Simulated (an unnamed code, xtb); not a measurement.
Species: GeBr, charge 0, multiplicity 2. SMILES: [Ge][Br]

Atoms: Ge1, Br2. Bonds: Ge1-Br2.

Optimised bond lengths (Å) and angles (degrees) at several levels: GFN-FF with xtb; GFN1-xTB with xtb; GFN2-xTB with xtb; HF/def2-TZVP with the unnamed code; SVWN5/def2-TZVP with the unnamed code.

```json
[
 {"coordinate": "Ge1-Br2", "GFN-FF": "2.269", "GFN1-xTB": "2.306", "GFN2-xTB": "2.342", "HF/def2-TZVP": "2.351", "SVWN5/def2-TZVP": "2.305"}
]
```
